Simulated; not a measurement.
Excited configurations of No: one electron is placed in a higher orbital outside [Rn] 5f14 7s1. The ground configuration is [Rn] 5f14 7s2. Calculated with a radial shooting solver on a logarithmic mesh with Libxc functionals: scalar-relativistic Kohn-Sham, PBEsol, spin-unpolarised, spherical densities, finite nucleus; Fermi nuclear charge, rms radius 5.9 fm (estimated from 0.836 A^(1/3) + 0.57 fm). Excitation = E - E(ground); binding = E(ion) - E, where the ion is the core of charge +1; n* = 1/sqrt(2 binding) in atomic units, and the quantum defect is n - n*.

\begin{tabular}{lrrrr}
outer orbital & excitation (eV) & binding (eV) & n* & eigenvalue (eV) \\ \hline
6d & 3.855 & 3.026 & 2.120 & -0.633 \\
6f & 5.972 & 0.909 & 3.868 & -0.426 \\
7p & 3.548 & 3.333 & 2.020 & -1.650 \\
7d & 5.483 & 1.398 & 3.120 & -0.702 \\
7f & 6.251 & 0.630 & 4.647 & -0.360 \\
\end{tabular}

The Delta-SCF ionisation energy is 6.881 eV (NIST Atomic Spectra Database: 6.626 eV, measured). Self-interaction in the functional shifts the binding energies and quantum defects, so they are the method's values and not measured ones. Spin polarisation and multiplet splitting are left out, so open shells lie too high by an amount that depends on their filling.

Beside tabulated values, note that spin-unpolarised runs miss the spin-polarisation part of the exchange energy of open shells, and scalar-relativistic runs lack spin-orbit coupling.

Run times: 7 timed runs behind this needed 0.19 to 0.26 s of wall time each (median 0.2 s), on one thread (processor not recorded).
